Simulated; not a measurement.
def2 core potentials replace the inner electrons of Sn.

# football cage [(HSn)11(tert-butylSn)O14(OH)6]2+, six-coordinate site (charge 2, multiplicity 1)

The numbers are results of PBE0-D3(BJ)/def2-SVP // PBE-D3(BJ)/def2-SVP run with an electronic-structure code, not measurements.

```
Quantity                                        Value
--------------------------------------  -------------
HOMO                                        -12.20 eV
LUMO                                         -7.38 eV
HOMO–LUMO gap                                 4.82 eV
vertical electron affinity (Delta-SCF)        6.37 eV
total energy                            -115420.37 eV
```

```xyz
62

Sn     2.4007    -0.0002    -1.1281
Sn     0.7899     2.8214    -0.6790
Sn    -2.4760     2.8211    -1.0689
Sn    -4.1002    -0.0012    -0.6132
Sn    -2.4747    -2.8233    -1.0656
Sn     0.7912    -2.8219    -0.6751
O      1.7569     1.3332     0.3988
O     -0.9673     2.9045     0.4388
O     -3.2552     1.5650     0.4667
O     -3.2544    -1.5657     0.4688
O     -0.9662    -2.9044     0.4425
O      1.7572    -1.3313     0.4002
Sn     1.1975     0.0019     2.0424
Sn    -1.7810     1.7054     2.0381
Sn    -1.7802    -1.7041     2.0405
O     -0.7889     0.0005     1.2418
O      0.1226     1.6528     3.0246
O     -2.6485     0.0014     3.0400
O      0.1240    -1.6488     3.0259
O      1.5796     1.5721    -2.2247
O     -0.7200     2.8958    -2.1878
O     -3.4464     1.3258    -2.1529
O     -3.4458    -1.3293    -2.1509
O     -0.7183    -2.8985    -2.1837
O      1.5807    -1.5744    -2.2229
Sn     0.1004     1.7032    -3.7810
Sn    -2.8544    -0.0031    -3.7394
Sn     0.1013    -1.7081    -3.7788
O     -0.8739    -0.0022    -2.9527
O     -1.8287     1.6095    -4.7393
O     -1.8303    -1.6203    -4.7327
O      0.9529    -0.0028    -4.7897
H      4.1044     0.0002    -1.2859
H      1.6331     4.3048    -0.5654
H     -3.3321     4.2946    -1.1995
H     -5.8014    -0.0012    -0.4488
H     -3.3304    -4.2971    -1.1944
H      1.6354    -4.3045    -0.5594
H     -2.5186     2.9422     2.9754
H     -2.5171    -2.9398     2.9798
H      0.4696     2.3659     3.5931
H     -3.3992     0.0020     3.6641
H      0.4690    -2.3548     3.6042
H      0.7969     2.9368    -4.7506
H     -4.2885    -0.0034    -4.6824
H      0.7983    -2.9418    -4.7477
H     -2.1912     2.2234    -5.4064
H     -2.1834    -2.2183    -5.4188
H      1.6976    -0.0028    -5.4212
C      3.0421     0.0019     3.2995
C      3.8223     1.2703     2.9533
C      3.8220    -1.2662     2.9511
C      2.5709     0.0006     4.7547
H      4.7412     1.3074     3.5789
H      4.1394     1.3009     1.8928
H      3.2470     2.1940     3.1643
H      4.1360    -1.2969     1.8897
H      3.2476    -2.1901     3.1642
H      4.7426    -1.3026     3.5740
H      1.9643    -0.8910     5.0069
H      1.9760     0.8987     5.0121
H      3.4618    -0.0075     5.4205
```
Charge +2, spin multiplicity 1.
